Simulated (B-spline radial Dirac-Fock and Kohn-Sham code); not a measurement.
# Ionisation of each subshell: U

System: the free uranium atom, configuration 1s2 2s2 2p6 3s2 3p6 3d10 4s2 4p6 4d10 4f14 5s2 5p6 5d10 5f5 6s2 6p6 6d1 (not the ground configuration); nuclear rms radius 5.8571 fm (A = 238).

These are calculated numbers from a radial atomic solver; the model is Dirac-Fock energy differences between relaxed states, corrected for Breit and QED terms. No correlation. Energies are counted from the vacuum level. Subshells whose hole state is unreliable or did not converge are left out.

All terms are in eV, carry their sign (relaxation lowers the binding energy) and add up to the binding energy; ⟨r⟩ is the mean radius of the orbital in the initial state.

```tsv
subshell	−ε (Koopmans)	relaxation	Breit	QED	binding energy	⟨r⟩ (bohr)
K	116433.8	-109.46	-479.82	-256.12	115588.4	0.014
L1	21929.4	-67.82	-59.51	-42.37	21759.7	0.057
L2	21119.7	-73.58	-98.46	-3.31	20944.3	0.046
L3	17288.1	-67.57	-52.63	-5.52	17162.4	0.056
M1	5614.9	-40.93	-11.77	-9.98	5552.3	0.147
M2	5247.5	-42.50	-19.88	-1.09	5184.1	0.138
M3	4355.6	-39.16	-9.90	-1.49	4305.0	0.157
M4	3775.9	-42.85	-8.71	0.68	3725.1	0.135
M5	3596.3	-41.74	-5.74	0.23	3549.1	0.141
N1	1471.1	-21.80	-2.71	-2.66	1443.9	0.320
N2	1304.4	-21.95	-4.67	-0.24	1277.5	0.318
N3	1068.9	-20.16	-2.00	-0.35	1046.4	0.353
N4	802.1	-20.42	-1.46	0.19	780.4	0.351
N5	758.4	-19.89	-0.75	0.08	737.9	0.361
N6	406.8	-20.67	-0.03	0.17	386.2	0.351
N7	395.5	-20.37	0.28	0.13	375.5	0.357
O1	335.5	-11.63	-0.62	-0.65	322.6	0.673
O2	268.6	-11.25	-1.01	-0.05	256.2	0.700
O3	213.2	-10.22	-0.38	-0.07	202.5	0.776
O4	111.9	-9.15	-0.20	0.04	102.6	0.874
O5	103.4	-8.74	-0.06	0.02	94.62	0.902
P1	52.53	-4.62	-0.14	-0.13	47.64	1.527
P2	31.71	-3.94	-0.18	-0.01	27.57	1.704
P3	22.52	-3.13	-0.07	-0.02	19.30	1.957
P4,5	2.43	-0.31	-0.02	0.00	2.10	5.167
```

For the deepest level, K (1s), the Breit terms make up -0.415 % of the binding energy, QED -0.222 % and orbital relaxation -0.095 %.
